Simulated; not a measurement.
Fr24+, configuration [Kr] 4d10 4f14 5s2 5p1.

All-electron calculation, Dirac Kohn-Sham, LB94 model potential, spin-unpolarised, spherical densities, finite nucleus; open shells fill j = l - 1/2 first; Fermi nuclear charge, rms radius 5.6951 fm. Program: a radial shooting solver on a logarithmic mesh with Libxc functionals.

Energy parts (hartree):
| part | energy |
|---|---|
| kinetic | 28777.0644 |
| electron-nucleus | -60130.6181 |
| Hartree | 7676.9890 |
(The LB94 potential has no energy functional, so no total or exchange-correlation energy is given.)

Orbitals (lengths in bohr, moments of r in powers of bohr; <r^-3> diverges for s and p1/2):
orbital,occ.,eigenvalue (hartree),<r^-3>
1s1/2,2,-3750.411,-
2s1/2,2,-705.0308,-
2p1/2,2,-680.5011,-
2p3/2,4,-572.7415,29060
3s1/2,2,-190.9670,-
3p1/2,2,-179.6167,-
3p3/2,4,-155.1331,7047
3d3/2,4,-136.4930,1250
3d5/2,6,-131.3711,991.0
4s1/2,2,-62.62621,-
4p1/2,2,-57.56934,-
4p3/2,4,-51.32569,1809
4d3/2,4,-43.05825,300.0
4d5/2,6,-41.87861,232.0
4f5/2,6,-31.05956,56.36
4f7/2,8,-30.75803,53.17
5s1/2,2,-28.43345,-
5p1/2,1,-26.36752,-
5p3/2,0,-24.53207,548.3

The highest occupied level is 5p1/2 at -717.50 eV. The electron density at the nucleus is 4.092e+06 e/bohr^3. The density falls to 0.001 e/bohr^3 at r = 1.50 bohr. Summed over all electrons, <r^2> = 7.469 bohr^2, which gives a Langevin (diamagnetic) susceptibility term of -5.92 x 10^-6 cm^3/mol.

Timing: the run behind this took 0.23 s on one thread (processor not recorded).
